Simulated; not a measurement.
Abstraction of F: Si(CH3)F3 + C3H5 → Si(CH3)F2 + C3H5F

Gas-phase species: Si(CH3)F3 (methyltrifluorosilane), singlet; C3H5 `[CH]1CC1`, doublet; Si(CH3)F2, doublet; C3H5F `FC1CC1`, singlet. A radical takes F: the energy is the difference in strength between the Si–F bond broken and the C–F bond made.

Shapes, held fixed at every level: PBE0-D4/def2-TZVP. Programs: an electronic-structure code. The zero-point and thermal change to 298 K, harmonic and unscaled (PBE0-D4/def2-TZVP), is +5.9 kJ/mol.

```tsv
level	kind	ΔH(298 K) (kJ/mol)	less CCSD(T)/CBS estimate
MP2/def2-TZVPP	perturbation theory	+191.4	-5.0
r2SCAN-D4/def2-TZVPP	meta-GGA	+192.2	-4.2
B3LYP-D4/def2-TZVPP	global hybrid	+183.9	-12.5
r2SCAN0-D4/def2-TZVPP	global hybrid	+198.4	+2.0
wB97X-V/def2-TZVPP	range-separated hybrid	+182.4	-14.0
CCSD/def2-SVP	coupled cluster or CI	+172.9	-23.5
CCSD/def2-TZVPP	coupled cluster or CI	+198.3	+1.9
CCSD(T)/CBS estimate	coupled cluster or CI	+196.4	0.0
```

The highest level, CCSD(T)/CBS estimate, gives ΔH(298 K) = +196.4 kJ/mol; the levels span +172.9 to +198.4. The column of differences is taken from that level and isn't an error. No measured value is set beside it here. Open shells run unrestricted. The CBS estimate extrapolates MP2 from def2-TZVPP and def2-QZVPP and adds CCSD(T) − MP2 in the triple-zeta set, cores frozen.

Run times: 32 timed runs behind this (inputs of 7 to 9 atoms) took 1.7 to 71 s of wall time each (median 4.8 s), on 2 threads (processor not recorded). For example: CCSD(T)/def2-SVP single point (4 runs), 1.7 to 4 s each; PBE0-D4/def2-TZVP vibrational analysis (4 runs), 59 to 71 s each. The times give a sense of scale, and aren't a controlled comparison. The program was a development build.
